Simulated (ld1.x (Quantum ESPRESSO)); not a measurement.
## Building the RRKJ potential for uranium (U) (LDA (PZ), fully relativistic).

ld1.x (Quantum ESPRESSO) 7.5 input, shortened:

```
&input
   title='U', zed=92., rel=2, dft='PZ', iswitch=3,
   config='[Rn] 5f3 6d1 7s2 7p0', rel_dist='average'
 /
 &inputp
   pseudotype=2, tm=.false., lloc=0,
   nlcc=.true., rcore=1.15
 /
4
6P  2  1   6.00   0.00  2.50  2.50  0.0
6D  3  2   1.00   0.00  3.80  3.80  0.0
5F  4  3   3.00   0.00  1.60  1.60  0.0
7S  1  0   2.00   0.00  2.90  2.90  0.0
 &test
   configts(1)='5f3 6p6 6d1 7s2 7p0'
 /
```

Open shells are filled in proportion to 2j + 1 (rel_dist='average').

Problem. What does a ghost test show?

Solution. No extra level below or beside the all-electron valence levels (p1/2, p3/2, d3/2, d5/2, f5/2, f7/2, s tested).

Problem. Tests: 5f3 6p6 6d1 7s1 7p0; 5f3 6p6 6d1 7s0 7p0; 5f3 6p6 6d0 7s0 7p0; 5f4 6p6 6d0 7s1 7p0; 5f3 6p6 6d1 7s0 7p1; 5f2 6p6 6d0 7s0 7p0; 5f2 6p6 6d2 7s1 7p0. Which has the largest error in its energy relative to the reference configuration, and how large is it?

Solution. 5f3 6p6 6d1 7s0 7p1, with -493 meV (all-electron minus pseudo) on +10.96 eV.

The calculation behind this took 2.9 s (wall time) on one thread (processor not recorded).
